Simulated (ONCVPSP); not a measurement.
plutonium: one change to an ONCV potential, before and after

plutonium, optimised norm-conserving Vanderbilt (ONCV), made with ONCVPSP 4.0.1 (PBE, scalar-relativistic). Core [Xe] 4f14 5d10, reference 5f6 6s2 6p6 7s1 7p1. Waves: 6s+7s: rc 2.50 bohr, ncon 4, nbas 7, qcut 5.3 1/bohr, 3 projectors, debl 3.1 Ha; 6p+7p: rc 2.50 bohr, ncon 4, nbas 8, qcut 4.4 1/bohr, 2 projectors; d scattering state at 0.13 Ha: rc 2.50 bohr, ncon 3, nbas 7, qcut 4.1 1/bohr, 1 projector; 5f: rc 1.30 bohr, ncon 3, nbas 8, qcut 7.6 1/bohr, 1 projector. Local part: polynomial inside 0.90 bohr (lpopt 5, dvloc0 0 Ha). Core correction: none.

In the d channel the program set the typed energies aside and used 0.050 Ha.

Change: core correction polynomial model core, fcfact 0.6.

Cutoffs: the cutoffs (Ha) at which the residual kinetic energy of the hardest occupied pseudo-wave falls to 1 and 0.1 mHa per electron; they do not see the model core or the augmentation charge, which bear on the density cutoff. Errors are all-electron minus pseudo energies relative to the spin-unpolarised reference configuration.

Problem. What does the change do?

Solution. Both files keep a bound ghost (d, p, s); of the 4 tests that both files solve, the error grows in 0 and shrinks in 2 by more than 15 % and 0.3 meV (median size 6.0 → 6.6 meV). A model core, the more so a compact one, raises the density cutoff, which this test does not measure.

| quantity | base | changed |
| --- | --- | --- |
| bound ghosts | s, p, d | s, p, d |
| GHOST(+) flags under 300 eV | s at 189.1 eV | s at 189.1 eV |
| error for 5f6 6s2 6p6 7s2 7p0, meV [ΔE -3.01 eV] | +2.1 | +1.6 |
| error for 5f6 6s2 6p6 7s1 7p0, meV [ΔE 3.32 eV] | -2.5 | -2.5 |
| error for 5f6 6s2 6p6 7s0 7p0, meV [ΔE 15.04 eV] | -9.6 | -11 |
| error for 5f5 6s2 6p6 7s2 7p0, meV [ΔE 4.16 eV] | +65 | +51 |
| s: phases at 2.54 bohr within 0.05 rad from the reference energy up to (Ha; the scan ends near 5) | 4.9 | 4.9 |
| p: phases at 2.54 bohr within 0.05 rad from the reference energy up to (Ha; the scan ends near 5) | 3.8 | 3.8 |
| d: phases at 2.54 bohr within 0.05 rad from the reference energy up to (Ha; the scan ends near 5) | 1.7 | 1.7 |
| f: phases at 1.32 bohr within 0.05 rad from the reference energy up to (Ha; the scan ends near 5) | 4.0 | 4.0 |

 A true bound ghost makes a file unfit for plane-wave use even where its test errors are small: the radial tests pick states by their node count and pass the ghost by.

The phases are scanned on a grid, which can step over a narrow ghost, so a range of agreement may be shorter than given.

Of two timed runs behind this, the shorter took 8.2 s of wall time and the longer 8.5 s, on one thread (processor not recorded).
